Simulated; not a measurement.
Values are calculated unless marked as measured or tabulated.
All-electron atom: the germanium ion Ge3+ in [Ar] 3d10 4s1. Code: a radial shooting solver on a logarithmic mesh with Libxc functionals. Model: Dirac Kohn-Sham, PBE, spin-unpolarised, spherical densities, finite nucleus; Fermi nuclear charge, rms radius 4.0742 fm.

X-ray form factor f0, the Fourier transform of the density (f0(0) = 29):

sin(theta)/lambda (1/angstrom)  f0 (electrons)
0.05                                    28.732
0.1                                     27.970
0.15                                    26.818
0.2                                     25.406
0.25                                    23.853
0.3                                     22.246
0.4                                     19.092
0.5                                     16.220
0.6                                     13.755
0.8                                     10.163
1                                        8.051
1.25                                     6.627
1.5                                      5.774
2                                        4.438

The run behind this took 0.12 s on one thread (processor not recorded).
